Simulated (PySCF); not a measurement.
Spinor energies of U⁵⁷⁺ (uranium, charge +57)

Start: [Ar] 3d10 4s2 4p5; 4p1/2 filled at m_j = -1/2, +1/2; 4p3/2 filled at m_j = -1/2, +1/2, +3/2. Calculated with PySCF 2.14 in an even-tempered Gaussian basis (16 s from 9.6 bohr⁻², ratio 2.8; 14 p from 12 bohr⁻², ratio 2.8; 8 d from 22 bohr⁻², ratio 2.8; 4 f from 55 bohr⁻², ratio 3): generalised Hartree-Fock with the X2C-1e Hamiltonian and a Gaussian nucleus; one run each with spin-orbit coupling (SO) switched off, then screened by Boettger's factors.

| spinor shell | electrons | ε, spin-free (eV) | ε, screened SO (eV) | weight of nominal j (screened SO) | rms radius, screened SO (bohr) |
| --- | --- | --- | --- | --- | --- |
| 1s1/2 | 2 | -119621.0 | -119538.1 | 1.000 | 0.0153 |
| 2s1/2 | 2 | -25191.8 | -25163.6 | 1.000 | 0.0618 |
| 2p1/2 | 2 | -21540.6 | -24368.0 | 1.000 | 0.0518 |
| 2p3/2 | 4 | -21540.6 | -20529.2 | 1.000 | 0.0613 |
| 3s1/2 | 2 | -8731.9 | -8720.9 | 1.000 | 0.156 |
| 3p1/2 | 2 | -7693.6 | -8372.7 | 1.000 | 0.148 |
| 3p3/2 | 4 | -7693.6 | -7440.2 | 1.000 | 0.166 |
| 3d3/2 | 4 | -6799.6 | -6908.2 | 1.000 | 0.143 |
| 3d5/2 | 6 | -6799.6 | -6717.7 | 1.000 | 0.147 |
| 4s1/2 | 2 | -4124.7 | -4120.8 | 1.000 | 0.327 |
| 4p1/2 | 2 | -3750.2 | -3972.6 | 1.000 | 0.317 |
| 4p3/2 | 3 | -3750.2 | -3666.4 | 1.000 | 0.342 |

```
   quantity     spin-free   screened SO
E (hartree)  -25358.16651  -25445.99766
        M_J           3/2           3/2
       ⟨J²⟩         3.750         3.750
       ⟨L²⟩         2.000         2.187
       ⟨S²⟩         0.750         0.938
```

Each row is a mean over spinors that exchange with the open shell spreads.

Breit and QED terms are absent; they matter most for the inner s and p1/2 levels.

Densities and radii are taken from the X2C orbitals without a picture-change correction, which distorts them close to the nucleus.

Without spin-orbit coupling the j labels of p, d and f shells carry no meaning; the spin-free column gives the mean over the occupied spinors of each nl shell.
